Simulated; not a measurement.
Problem. The mean radii <r> (bohr) of the occupied orbitals of an atom or ion are listed with their occupations. All-electron calculation, scalar-relativistic Kohn-Sham, PBE, spin-unpolarised, spherical densities, point nucleus. Program: a radial shooting solver on a logarithmic mesh with Libxc functionals.

| orbital | occ. | <r> |
|---|---|---|
| 1s | 2 | 0.01196 |
| 2s | 2 | 0.05020 |
| 2p | 6 | 0.04811 |
| 3s | 2 | 0.1298 |
| 3p | 6 | 0.1363 |
| 3d | 10 | 0.1245 |
| 4s | 2 | 0.2779 |
| 4p | 6 | 0.3030 |
| 4d | 10 | 0.3120 |
| 4f | 14 | 0.2996 |
| 5s | 2 | 0.5446 |
| 5p | 6 | 0.6024 |
| 5d | 5 | 0.6555 |

Name the element and its charge.

Solution. Z = 100, fermium, charge +27: Fm27+ in [Xe] 4f14 5d5. The 1s radius gives Z: for a bare nucleus <r> = (2 gamma + 1)/(2Z) with gamma = sqrt(1 - (Z/c)^2), 0.01184 bohr for Z = 100, and screening makes it slightly larger (0.01196 here). The occupations add up to 73, and the charge is Z minus that.

The run behind this needed 0.15 s (wall time) on one thread (processor not recorded).
